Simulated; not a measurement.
Species: C4H14N2Sn, SMILES `C[N](C)[SnH2][N](C)C` (C–N–Sn–N torsion -155°, N–Sn–N–C torsion -155°) (charge 0, multiplicity 1).

Question: Give a relaxed geometry from B3LYP-D3(BJ)/def2-SVP.

Answer: Several could match; the one computed here: the end point of this relaxation, one of several conformers (outside a Z-matrix the atoms follow the SMILES, hydrogens last).
Z-matrix (Å, degrees):
```
Sn
H 1 1.7278
H 1 1.7278 2 113.21
N 1 2.0493 2 117.30 3 -121.46
C 4 1.4443 1 121.02 2 92.46
H 5 1.1024 4 110.93 1 29.68
H 5 1.1087 6 107.09 4 -120.83
H 5 1.1131 6 107.50 7 -114.18
C 4 1.4467 5 114.20 6 -178.18
H 9 1.1014 4 110.27 5 177.88
H 9 1.1084 10 107.34 4 120.51
H 9 1.1130 10 108.03 11 114.78
N 1 2.0493 2 104.21 3 128.56
C 13 1.4443 1 121.02 2 -33.62
H 14 1.1024 13 110.93 1 29.69
H 14 1.1087 15 107.09 13 -120.83
H 14 1.1131 15 107.50 16 -114.18
C 13 1.4467 14 114.20 15 -178.18
H 18 1.1014 13 110.27 14 177.88
H 18 1.1084 19 107.34 13 120.51
H 18 1.1130 19 108.03 20 114.78
```
